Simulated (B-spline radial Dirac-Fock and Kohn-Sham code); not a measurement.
## Binding energies of No

System: neutral nobelium in the configuration [Rn] 5f13 6d1 7s2 (an excited configuration); nuclear rms radius 5.8989 fm (A = 259).

The run's input, task.json:

```json
{"items": [{
  "Z": 102,
  "q": 0,
  "cfg": [[1, 0, 2], [2, 0, 2], [2, 1, 6], [3, 0, 2], [3, 1, 6], [3, 2, 10], [4, 0, 2], [4, 1, 6], [4, 2, 10], [4, 3, 14], [5, 0, 2], [5, 1, 6], [5, 2, 10], [5, 3, 13], [6, 0, 2], [6, 1, 6], [6, 2, 1], [7, 0, 2]],
  "A": 259,
  "rrms": 5.8989,
  "do": ["binding"]
}]}
```

Run with: `python xray_run.py task.json out`

Model: Dirac-Fock (average of configuration) total-energy differences with a finite nucleus, the Breit interaction including its frequency dependence, and self-energy and vacuum-polarisation corrections. Program: a radial atomic solver. No correlation. Energies are counted from the vacuum level. Subshells whose hole state is unreliable or did not converge are left out.

All terms are in eV, carry their sign (relaxation lowers the binding energy) and add up to the binding energy; ⟨r⟩ is the mean radius of the orbital in the initial state.

| subshell | −ε (Koopmans) | relaxation | Gaunt | retardation | self-energy | vacuum polarisation | binding energy | ⟨r⟩ (bohr) |
| --- | --- | --- | --- | --- | --- | --- | --- | --- |
| 1s | 150395.2 | -119.39 | -768.30 | 74.91 | -527.34 | 155.25 | 149210.3 | 0.012 |
| 2s | 29471.9 | -72.88 | -99.31 | 8.09 | -93.10 | 27.00 | 29241.7 | 0.048 |
| 2p1/2 | 28506.8 | -79.62 | -165.57 | 14.11 | -13.65 | 4.68 | ? | 0.038 |
| 2p3/2 | 22014.8 | -71.04 | -98.18 | 24.89 | -8.68 | -0.75 | 21861.1 | 0.050 |
| 3s | 7773.3 | -43.71 | -20.72 | 1.80 | -21.87 | 6.44 | 7695.2 | 0.125 |
| 3p1/2 | 7329.6 | -45.65 | -33.96 | 2.28 | -3.82 | 1.24 | 7249.7 | 0.117 |
| 3p3/2 | 5780.9 | -40.89 | -19.57 | 5.24 | -2.43 | -0.24 | 5723.0 | 0.138 |
| 3d3/2 | 5099.1 | -45.06 | -14.99 | 1.55 | 1.23 | -0.27 | 5041.5 | 0.118 |
| 3d5/2 | 4808.2 | -43.59 | -10.62 | 1.68 | 0.53 | -0.25 | 4756.0 | 0.124 |
| 4s | 2146.4 | -23.25 | -5.11 | 0.45 | -6.05 | 1.79 | 2114.2 | 0.270 |
| 4p1/2 | 1938.2 | -23.58 | -8.43 | 0.53 | -0.95 | 0.34 | 1906.1 | 0.267 |
| 4p3/2 | 1509.3 | -21.03 | -4.35 | 1.32 | -0.58 | -0.09 | 1484.6 | 0.305 |
| 4d3/2 | 1183.5 | -21.56 | -2.70 | 0.23 | 0.38 | -0.09 | 1159.8 | 0.298 |
| 4d5/2 | 1107.9 | -20.86 | -1.62 | 0.28 | 0.20 | -0.08 | 1085.8 | 0.309 |
| 5s | 518.7 | -11.54 | -1.24 | 0.10 | -1.62 | 0.48 | 504.9 | 0.550 |
| 5p1/2 | 429.8 | -11.22 | -1.99 | 0.11 | -0.21 | 0.08 | 416.5 | 0.566 |
| 5p3/2 | 317.9 | -9.59 | -0.90 | 0.32 | -0.11 | -0.03 | 307.6 | 0.645 |
| 5d3/2 | 186.2 | -8.68 | -0.39 | 0.03 | 0.12 | -0.03 | 177.2 | 0.704 |
| 5d5/2 | 169.2 | -8.20 | -0.15 | 0.04 | 0.08 | -0.03 | 160.9 | 0.731 |
| 5f | 19.80 | -5.61 | 0.17 | -0.03 | 0.07 | -0.02 | 14.38 | 1.020 |
| 6s | 81.15 | -3.70 | -0.22 | 0.01 | -0.32 | 0.10 | 77.02 | 1.214 |
| 6p1/2 | 51.57 | -3.33 | -0.31 | 0.01 | -0.02 | 0.01 | 47.93 | 1.336 |
| 6p3/2 | 32.32 | -2.40 | -0.10 | 0.04 | 0.01 | -0.01 | 29.86 | 1.616 |
| 6d | 4.23 | -0.52 | 0.01 | 0.00 | 0.02 | -0.01 | 3.73 | 3.248 |
| 7s | 6.60 | -0.37 | -0.01 | 0.00 | -0.02 | 0.01 | 6.20 | 3.732 |

**Question.** Which binding energy belongs in the row of 2p1/2?

**Answer.** 28266.8 eV, the sum of the terms in that row (to rounding).

For the deepest level, K (1s), the Breit terms make up -0.465 % of the binding energy, QED -0.249 % and orbital relaxation -0.080 %.

Values without a named source are computed, but for edge energies of neutral atoms, which are taken from tables.
